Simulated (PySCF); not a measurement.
A PySCF script (with the pyscf-properties extension) for the NMR shieldings of SMILES C#C[SiH2]N([SiH3])[SiH2]OC, C₃H₁₁NOSi₃, on a PBE0-D3(BJ)/def2-SVP geometry:

```python
import basis_set_exchange as bse
import numpy as np
from pyscf import gto, dft
from pyscf.prop import nmr

atoms = """
C    -0.361352    2.195039    2.060055
C    -0.661731    1.598499    1.042212
Si   -1.123235    0.653858   -0.467481
N    -0.555553   -1.000992   -0.354987
Si   -1.677004   -2.342429   -0.473624
Si    1.142374   -1.234417   -0.041898
O     1.830038    0.211138   -0.487970
C     2.759854    0.969238    0.235675
H    -0.099827    2.727239    2.957583
H    -2.614323    0.580364   -0.531599
H    -0.622412    1.378084   -1.665364
H    -0.907151   -3.594979   -0.203523
H    -2.777039   -2.219438    0.529206
H    -2.292481   -2.435639   -1.832748
H     1.657938   -2.365775   -0.865027
H     1.451632   -1.490907    1.399635
H     2.826363    1.967911   -0.220903
H     3.765411    0.513642    0.210809
H     2.456254    1.096031    1.289605
"""
names = dict.fromkeys(["C", "Si", "N", "O", "H"], "pcSseg-1")
basis = {el: gto.basis.parse(bse.get_basis(n, elements=[el], fmt="nwchem")) for el, n in names.items()}
mol = gto.M(atom=atoms, basis=basis, charge=0, verbose=0)
mf = dft.RKS(mol, xc="HYB_GGA_XC_WP04")
mf.grids.level = 2
mf.grids.alignment = dft.numint.BLKSIZE   # the property module wants whole blocks of grid points
mf.conv_tol = 1e-9
mf.kernel()

calc = nmr.RKS(mf)   # GIAO
C = mf.mo_coeff
Co = C[:, mf.mo_occ > 0]
resp = mf.gen_response(singlet=True, hermi=2)
def vind(x):   # induced exchange potential for any number of trial vectors
    d = np.einsum("pi,xij,qj->xpq", C, 2 * x.reshape(-1, C.shape[1], Co.shape[1]), Co, optimize=True)
    return np.einsum("xpq,pi,qj->xij", resp(d - d.transpose(0, 2, 1)), C, Co, optimize=True).ravel()
mo1, _ = nmr.rhf.solve_mo1(calc, with_cphf=vind)
sigma = calc.kernel(mo1)
for i, s in enumerate(sigma):   # ppm
    print("%2d %-2s %9.2f" % (i, mol.atom_pure_symbol(i), np.trace(s) / 3))
```

Question: What are the results?

Answer: 
```
 0 C      78.50
 1 C      91.19
 2 Si    401.97
 3 N     243.69
 4 Si    397.33
 5 Si    371.13
 6 O     305.44
 7 C     116.55
 8 H      29.42
 9 H      27.57
10 H      27.40
11 H      27.78
12 H      27.66
13 H      27.72
14 H      27.30
15 H      27.29
16 H      27.98
17 H      28.08
18 H      27.89
```

These numbers come from an equivalent density-fitted implementation of the same equations, which agrees with the script to about 0.01 ppm for H and up to a few tenths of a ppm for heavy atoms, so last digits may differ.

Question: Turn these shieldings into chemical shifts. δ = σ(ref) − σ, references computed at the same level: TMS for 13C (σref 172.44) and 29Si (σref 338.69) and 1H (σref 31.56); 15N (σref 246.90) vs NH3; 17O (σref 317.54) vs H2O.

Answer: Averaging equivalent atoms: C 0: 93.9; C 1: 81.3; C 7: 55.9; Si 5: -32.4; Si 4: -58.6; Si 2: -63.3; N 3: 3.2; O 6: 12.1; H 14/15: 4.27; H 9/10: 4.08; H 11/12/13: 3.84; H 16/17/18: 3.58; H 8: 2.14 ppm. Experimental scales use liquid or dissolved standards, which lie at an offset from isolated NH3 (liquid NH3: subtract about 20 ppm) and H2O (liquid H2O: subtract about 36 ppm).

Size and cost of the density-fitted run: 212 basis functions, 68 s wall time on 1 thread of an Arm Neoverse N1, shared host; peak memory 0.99 GiB.
